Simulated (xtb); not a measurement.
xtb input (GFN1-xTB):

```bash
xtb mol.xyz --gfn 1 --opt tight --chrg 1 --uhf 0
```
mol.xyz:
```
5

B      0.75463725     0.20854978     0.04226581
N     -0.50761348    -0.14028287    -0.02843047
H      1.87925560     0.51934666     0.10525356
H     -1.28046013     0.52232676     0.05508646
H     -0.81868737    -1.10244223    -0.17265575
```

Output:

```
           -------------------------------------------------
          |                Calculation Setup                |
           -------------------------------------------------

           -------------------------------------------------
          |                 G F N 1 - x T B                 |
           -------------------------------------------------

        Reference                      10.1021/acs.jctc.7b00118
      * Hamiltonian:
        H0-scaling (s, p, d)           1.850000    2.250000    2.000000
        zeta-weighting                 0.000000
      * Dispersion:
        s8                             2.400000
        a1                             0.630000
        a2                             5.000000
        s9                             0.000000
      * Repulsion:
        kExp                           1.500000
        rExp                           1.000000
      * Coulomb:
        alpha                          2.000000
        third order                    atomic
        anisotropic                    false
      * Halogen bond correction:
        rad-scale                      1.300000
        damping                        0.440000

          ...................................................
          :                      SETUP                      :
          :.................................................:
          :  # basis functions                  14          :
          :  # atomic orbitals                  14          :
          :  # shells                           10          :
          :  # electrons                        10          :
          :  # halogen bonds                     0          :
          :  max. iterations                   250          :
          :  Hamiltonian                  GFN1-xTB          :
          :  restarted?                      false          :
          :  GBSA solvation                  false          :
          :  PC potential                    false          :
          :  electronic temp.          300.0000000     K    :
          :  accuracy                    1.0000000          :
          :  -> integral cutoff          0.2500000E+02      :
          :  -> integral neglect         0.1000000E-07      :
          :  -> SCF convergence          0.1000000E-05 Eh   :
          :  -> wf. convergence          0.2000000E-04 e    :
          :  Broyden damping             0.4000000          :
          :  net charge                          1          :
          :  unpaired electrons                  0          :
          ...................................................

 iter      E             dE          RMSdq      gap      omega  full diag
   1     -5.7944900 -0.579449E+01  0.610E+00    5.35       0.0  T
   2     -5.8093422 -0.148523E-01  0.342E+00    4.99       1.0  T
   3     -5.8095003 -0.158018E-03  0.929E-01    5.31       1.0  T
   4     -5.8102084 -0.708170E-03  0.198E-01    5.11       1.0  T
   5     -5.8103039 -0.954917E-04  0.264E-02    5.14       1.7  T
   6     -5.8103063 -0.240027E-05  0.105E-02    5.13       4.3  T
   7     -5.8103069 -0.576985E-06  0.191E-04    5.13     234.7  T
[...]
 integral evaluation            ...        0 min,  0.001 sec ( 26.431%)
 iterations                     ...        0 min,  0.000 sec ( 19.100%)
 molecular gradient             ...        0 min,  0.001 sec ( 39.004%)
 printout                       ...        0 min,  0.000 sec (  4.971%)

         :::::::::::::::::::::::::::::::::::::::::::::::::::::
         ::                     SUMMARY                     ::
         :::::::::::::::::::::::::::::::::::::::::::::::::::::
         :: total energy              -5.717402692974 Eh    ::
         :: gradient norm              0.000021089959 Eh/a0 ::
         :: HOMO-LUMO gap              5.134669352357 eV    ::
         ::.................................................::
         :: SCC energy                -5.814390359075 Eh    ::
         :: -> electrostatic           0.142979334652 Eh    ::
         :: repulsion energy           0.097687311014 Eh    ::
         :: dispersion energy         -0.000699644913 Eh    ::
         :: halogen bond corr.         0.000000000000 Eh    ::
         :: add. restraining           0.000000000000 Eh    ::
         :: total charge               1.000000000000 e     ::
         :::::::::::::::::::::::::::::::::::::::::::::::::::::

           -------------------------------------------------
          |                Property Printout                |
           -------------------------------------------------

    * Orbital Energies and Occupations

         #    Occupation            Energy/Eh            Energy/eV
      -------------------------------------------------------------
         1        2.0000           -1.0517850             -28.6205
         2        2.0000           -0.8694626             -23.6593
         3        2.0000           -0.8490265             -23.1032
         4        2.0000           -0.7861891             -21.3933
         5        2.0000           -0.7547560             -20.5380 (HOMO)
         6                         -0.5660603             -15.4033 (LUMO)
         7                         -0.5120042             -13.9323
         8                         -0.3848282             -10.4717
         9                         -0.3344603              -9.1011
        10                         -0.3160392              -8.5999
        11                         -0.1854512              -5.0464
        12                          0.0262451               0.7142
        13                          0.1903118               5.1786
        14                          0.8600884              23.4042
      -------------------------------------------------------------
                  HL-Gap            0.1886956 Eh            5.1347 eV
             Fermi-level           -0.6604081 Eh          -17.9706 eV

  Mulliken/CM5 charges         n(s)   n(p)   n(d)
     1B     0.57427  0.44769   1.057  1.369  0.000
     2N    -0.33288 -0.70857   1.448  3.885  0.000
     3H     0.10307  0.21881   0.897  0.000  0.000
     4H     0.32777  0.52103   0.672  0.000  0.000
     5H     0.32777  0.52103   0.672  0.000  0.000

Wiberg/Mayer (AO) data.
largest (>0.10) Wiberg bond orders for each atom

 ---------------------------------------------------------------------------
     #   Z sym  total        # sym  WBO       # sym  WBO       # sym  WBO
 ---------------------------------------------------------------------------
     1   5 B    2.835 --     2 N    1.773     3 H    0.962
     2   7 N    3.456 --     1 B    1.773     4 H    0.836     5 H    0.836
     3   1 H    0.984 --     1 B    0.962
     4   1 H    0.891 --     2 N    0.836
     5   1 H    0.891 --     2 N    0.836
 ---------------------------------------------------------------------------

Topologies differ in total number of bonds
Writing topology from bond orders to xtbtopo.mol

 dipole moment from electron density (au)
     X       Y       Z
  -0.0008  -0.0002  -0.0000  total (Debye):    0.002

           -------------------------------------------------
          |                Geometry Summary                 |
           -------------------------------------------------
Note: The following floating-point exceptions are signalling: IEEE_DENORMAL
normal termination of xtb

      molecular mass/u    :       27.8415535
   center of mass at/Å    :        0.0342472       0.0094645       0.0019181
  moments of inertia/u·Å² :        0.1421101E+01   0.1672088E+02   0.1814198E+02
rotational constants/cm⁻¹ :        0.1186238E+02   0.1008178E+01   0.9292056E+00

 * 4 selected distances

     #   Z          #   Z                                           value/Å
     1   5 B        2   7 N                                       1.3114349 (max)
     1   5 B        3   1 H                                       1.1522285
     2   7 N        4   1 H                                       1.0144852
     2   7 N        5   1 H                                       1.0144852 (min)

 * 3 distinct bonds (by element types)

   Z      Z             #   av. dist./Å        max./Å        min./Å
   1 H    5 B           1     1.1522285     1.1522285     1.1522285
   1 H    7 N           2     1.0144852     1.0144852     1.0144852
   5 B    7 N           1     1.3114349     1.3114349     1.3114349

optimized geometry written to: xtbopt.xyz

           -------------------------------------------------
          | TOTAL ENERGY               -5.717402692974 Eh   |
          | GRADIENT NORM               0.000021089959 Eh/α |
          | HOMO-LUMO GAP               5.134669352357 eV   |
           -------------------------------------------------

------------------------------------------------------------------------
------------------------------------------------------------------------
 total:
 SCF:
 ANC optimizer:
```
